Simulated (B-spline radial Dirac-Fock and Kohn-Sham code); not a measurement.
Electron momentum distribution of Es⁺: Compton profiles

System: the Es⁺ ion, configuration [Rn] 5f11 6d1 (not the ground configuration).

Model: the impulse approximation on Dirac-Fock densities. Program: a B-spline atomic structure program. pz is in atomic units of momentum; subshell profiles are per electron, for a selection of subshells; open shells are spread over both j values by their weights.

| pz | J total | J 4p1/2 | J 5f7/2 | J 6p3/2 | J 6d5/2 |
| --- | --- | --- | --- | --- | --- |
| 0.6 | 9.711 | 0.0636 | 0.155 | 0.362 | 0.420 |
| 0.8 | 9.027 | 0.0636 | 0.155 | 0.300 | 0.266 |
| 1 | 8.307 | 0.0636 | 0.153 | 0.226 | 0.153 |
| 1.2 | 7.647 | 0.0635 | 0.149 | 0.155 | 0.0833 |
| 1.4 | 7.087 | 0.0634 | 0.143 | 0.0988 | 0.0445 |
| 1.6 | 6.629 | 0.0633 | 0.136 | 0.0600 | 0.0236 |
| 1.8 | 6.252 | 0.0631 | 0.128 | 0.0365 | 0.0126 |
| 2 | 5.929 | 0.0629 | 0.119 | 0.0241 | 0.00707 |
| 2.5 | 5.215 | 0.0619 | 0.0950 | 0.0165 | 0.00307 |
| 3 | 4.527 | 0.0602 | 0.0720 | 0.0161 | 0.00284 |
| 4 | 3.323 | 0.0549 | 0.0366 | 0.00913 | 0.00219 |
| 5 | 2.556 | 0.0469 | 0.0164 | 0.00327 | 0.00105 |
| 7 | 1.840 | 0.0278 | 0.00307 | 0.00165 | 0.000223 |
| 10 | 1.199 | 0.00899 | 0.00163 | 0.000697 | 0.000174 |
| 15 | 0.6055 | 0.00460 | 0.000976 | 0.000180 | 3.22e-05 |
| 20 | 0.3492 | 0.00338 | 0.000339 | 0.000115 | 1.52e-05 |
| 30 | 0.1431 | 0.000533 | 3.38e-05 | 1.49e-05 | 9.29e-06 |
| 40 | 0.07001 | 0.000259 | 4.01e-06 | 1.22e-05 | 2.92e-06 |
| 60 | 0.02338 | 0.000177 | < 1e-6 | 4.93e-06 | < 1e-6 |
| 100 | 0.005791 | 3.20e-05 | < 1e-6 | < 1e-6 | < 1e-6 |

Q: What is the peak value J(0), and which subshell contributes most to it?

A: J(0) = 10.52. The 6p3/2 subshell gives the largest part, 16 %.

Mean momentum ⟨p⟩ by subshell (a.u.): 1s1/2 129, 2s1/2 45.8, 2p1/2 59.0, 2p3/2 45.1, 3s1/2 22.4, 3p1/2 26.6, 3p3/2 22.4, 3d3/2 26.9, 3d5/2 25.7, 4s1/2 12.0, 4p1/2 13.6, 4p3/2 11.9, 4d3/2 13.4, 4d5/2 12.9, 4f5/2 14.3, 4f7/2 14.0, 5s1/2 6.18, 5p1/2 6.67, 5p3/2 5.85, 5d3/2 6.00, 5d5/2 5.77, 5f5/2 4.65, 5f7/2 4.49, 6s1/2 2.55, 6p1/2 2.58, 6p3/2 2.07, 6d3/2 1.22, 6d5/2 1.15.

Values without a named source are computed, but for edge energies of neutral atoms, which are taken from tables.
